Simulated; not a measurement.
Values are calculated unless marked as measured or tabulated.
The osmium ion Os13+, configuration [Kr] 4d10 4f13 5s2 5p2.

Code: a radial shooting solver on a logarithmic mesh with Libxc functionals. Model: Dirac Kohn-Sham, relativistic LDA (MacDonald-Vosko exchange, VWN5 correlation), spin-unpolarised, spherical densities, finite nucleus; open shells fill j = l - 1/2 first; Fermi nuclear charge, rms radius 5.4126 fm.

Energy parts (hartree):
total: -17180.2028
kinetic: 19424.2708
electron-nucleus: -42424.8081
Hartree: 6107.3637
exchange-correlation: -287.0292

Orbitals (lengths in bohr, moments of r in powers of bohr; <r^-3> diverges for s and p1/2; r(90%) holds 90 % of the orbital's charge):
orbital  occ.  eigenvalue (hartree)      <r^2>      <r>  <r^-3>  r(90%)  small-component weight
1s1/2       2             -2700.252  0.0004375  0.01782       -  0.0325                8.19e-02
2s1/2       2             -478.3923   0.006636  0.07455       -   0.117                1.87e-02
2p1/2       2             -458.9440   0.004716  0.06152       -   0.102                1.88e-02
2p3/2       4             -403.3996   0.005908  0.06967   17760   0.113                1.69e-02
3s1/2       2             -118.5590    0.04318   0.1940       -   0.285                6.19e-03
3p1/2       2             -109.7635    0.03946   0.1839       -   0.277                6.14e-03
3p3/2       4             -97.63106    0.04595   0.1990    4066   0.298                5.59e-03
3d3/2       4             -82.76449    0.03539   0.1736   708.6   0.270                5.49e-03
3d5/2       6             -80.11940    0.03717   0.1782   597.3   0.276                5.33e-03
4s1/2       2             -32.23799     0.2104   0.4315       -   0.620                2.08e-03
4p1/2       2             -28.52362     0.2152   0.4347       -   0.632                2.00e-03
4p3/2       4             -25.63376     0.2484   0.4675   970.7   0.678                1.78e-03
4d3/2       4             -19.48905     0.2637   0.4777   150.8   0.713                1.60e-03
4d5/2       6             -18.94484     0.2754   0.4884   124.5   0.729                1.54e-03
4f5/2       6             -11.07720     0.3234   0.5196   25.51   0.830                1.20e-03
4f7/2       7             -10.96481     0.3306   0.5255   24.38   0.839                1.18e-03
5s1/2       2             -11.68646     0.9537   0.9256       -    1.30                6.08e-04
5p1/2       2             -10.37620      1.055   0.9722       -    1.37                5.54e-04
5p3/2       0              -9.73909      1.185    1.031   218.4    1.45                5.08e-04
5d3/2       0              -7.70265      1.483    1.150   30.23    1.64                4.16e-04
5d5/2       0              -7.59343      1.527    1.167   25.36    1.66                4.08e-04
6s1/2       0              -6.04013      3.106    1.673       -    2.31                2.68e-04

The highest occupied level is 5p1/2 at -282.35 eV. Summed over all electrons, <r^2> = 13.58 bohr^2, which gives a Langevin (diamagnetic) susceptibility term of -10.8 x 10^-6 cm^3/mol. For comparison, the ionisation energy in NIST's Atomic Spectra Database is 298 eV (theoretical). In exact Kohn-Sham theory the highest level is minus the ionisation energy, but local and semilocal functionals leave it too shallow, through self-interaction and a potential that decays too fast; potentials with the right tail come closer. The density falls to 0.001 e/bohr^3 at r = 2.03 bohr. The electron density at the nucleus is 1.651e+06 e/bohr^3.

Beside tabulated values, note that spin-unpolarised runs miss the spin-polarisation part of the exchange energy of open shells.

Time and hardware: the run behind this took 0.16 s on one thread (processor not recorded).
